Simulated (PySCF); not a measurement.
Computed properties of Mg(NMe2)(SH) (C2H7MgNS), SMILES C[N](C)[Mg][SH]

Mg(NMe2)(SH) (C2H7MgNS), SMILES C[N](C)[Mg][SH]. Coordinates come from a TPSSh-D3(BJ)/def2-SVP optimisation. The structure was generated by enumeration; whether it is a known compound was not checked. Other conformers were not sampled. All values are computed for the isolated molecule unless a solvent is named; none is compared with measurement here.

**Structure.** All 30 harmonic modes at TPSSh-D3(BJ)/def2-SVP (PySCF) are real, so it is a minimum. With heavy atoms numbered as in [Mg:1]([N:2]([CH3:3])[CH3:4])[SH:11], the shortest bond between them is N2–C3 at 1.449 Å and the longest Mg1–S11 at 2.319 Å.

**Vibrations.** The strongest infrared lines (harmonic, unscaled, degenerate partners summed) lie at 2926 cm⁻¹ (223 km/mol, H 97 %), 2954 cm⁻¹ (148 km/mol, H 91 %, C 9 %), 999 cm⁻¹ (111 km/mol, C 41 %, H 31 %, N 26 %). The softest mode is at 66 cm⁻¹ and the zero-point energy is 56.1 kcal/mol.

**Electronic structure.** CAM-B3LYP/def2-TZVP (PySCF) places the frontier levels at -7.01 and -0.45 eV, a gap of 6.56 eV, and gives a dipole moment of 1.49 D and a mean polarisability of 79.3 bohr³. PBE/def2-TZVP (PySCF) at the same geometry gives -4.41 and -1.94 eV, so its gap is 4.09 eV narrower. An orbital gap is neither the optical nor the fundamental gap.

**Excitations.** TDA-CAM-B3LYP/def2-SVPD (PySCF) has S1 at 3.51 eV (353 nm, f = 0.018, weak); the most intense of the 10 singlets computed lies at 6.45 eV (f = 0.28). T1 (TDA) is at 3.24 eV, 0.27 eV under S1. TDA-PBE/def2-SVPD (PySCF) puts S1 at 2.58 eV. With TDA-CAM-B3LYP no vertical singlet excitation falls in the visible range (under 3.1 eV), whereas TDA-PBE puts S1 inside it.

**NMR.** GIAO shifts at PBE0/pcSseg-1 (PySCF) (non-relativistic, atoms alike by connectivity averaged): ¹³C at 48.9 ppm against TMS; ¹H from -0.9 to 2.9 ppm against TMS.
